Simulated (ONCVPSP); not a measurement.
Before and after: ONCV potential for californium

californium (Cf), optimised norm-conserving Vanderbilt (ONCV), made with ONCVPSP 4.0.1 (revPBE, scalar-relativistic). Core [Xe] 4f14, reference 5d10 5f10 6s2 6p6 6d1 7s1. Waves: 6s+7s: rc 1.95 bohr, ncon 4, nbas 7, qcut 4.9 1/bohr, 2 projectors; 6p: rc 2.05 bohr, ncon 3, nbas 8, qcut 5.2 1/bohr, 2 projectors, debl 0.3 Ha; 5d+6d: rc 1.40 bohr, ncon 4, nbas 9, qcut 12.4 1/bohr, 2 projectors; 5f: rc 1.00 bohr, ncon 4, nbas 7, qcut 12.2 1/bohr, 1 projector. Local part: polynomial inside 0.75 bohr (lpopt 5, dvloc0 0 Ha). Core correction: Teter function, fcfact 4.5, rcfact 1.65.

In the p channel the program set the typed energies aside and used -0.884, 0.250 Ha.

All-electron outer shells of the reference configuration (revPBE, scalar-relativistic, ld1.x):

| shell | level (eV) | outermost node (bohr) | outermost maximum (bohr) |
| --- | --- | --- | --- |
| 5p | -262.11 | 0.37 | 0.63 |
| 5d | -126.35 | 0.39 | 0.71 |
| 6s | -56.15 | 0.69 | 1.18 |
| 6p | -24.04 | 0.79 | 1.44 |
| 7s | -3.96 | 1.56 | 3.29 |
| 5f | -3.96 | 0.38 | 0.87 |
| 6d | -0.78 | 0.95 | 2.44 |

Change: s: rc 2.7.

Cutoffs: the cutoffs (Ha) at which the residual kinetic energy of the hardest occupied pseudo-wave falls to 1 and 0.1 mHa per electron; they do not see the model core or the augmentation charge, which bear on the density cutoff. Errors are all-electron minus pseudo energies relative to the spin-unpolarised reference configuration.

**Question.** What does the change do?

**Answer.** The potential gets neither clearly harder nor softer (80 Ha and 186 Ha → 80 Ha and 186 Ha); both files keep a bound ghost (p, s); the lowest positive-energy flag moves from s at 31.3 eV to none; the number of tests with a reliable result goes from 3 to 2.

| quantity | base | changed |
| --- | --- | --- |
| cutoff, loose | 80 Ha | 80 Ha |
| cutoff, tight | 186 Ha | 186 Ha |
| loose cutoff by channel | s 12 Ha, p 9.1 Ha, d 54 Ha, f 80 Ha | s 5.0 Ha, p 9.1 Ha, d 54 Ha, f 80 Ha |
| bound ghosts | s, p | s, p |
| GHOST(+) flags under 300 eV | s at 31.3 eV | none |
| tests with a reliable result | 3 of 4 | 2 of 4 |
| error for 5d10 5f10 6s2 6p6 6d0 7s2, meV [ΔE -3.19 eV] | +3.3 | +2.7 |
| error for 5d10 5f10 6s2 6p6 6d0 7s1, meV [ΔE 3.30 eV] | -0.9 | -1.6 |
| p: phases at 2.09 bohr within 0.05 rad from the reference energy up to (Ha; the scan ends near 5) | 2.2 | 2.2 |
| d: phases at 1.42 bohr within 0.05 rad from the reference energy up to (Ha; the scan ends near 5) | to the end of the scan | to the end of the scan |
| f: phases at 1.02 bohr within 0.05 rad from the reference energy up to (Ha; the scan ends near 5) | to the end of the scan | to the end of the scan |
| rms error of d²Exc/dni dnj with the model core, mHa | 1.32 | 1.99 |

 A true bound ghost makes a file unfit for plane-wave use even where its test errors are small: the radial tests pick states by their node count and pass the ghost by.

Time and hardware: of two timed runs behind this, the shorter needed 4.9 s of wall time and the longer 5 s, on one thread (processor not recorded).
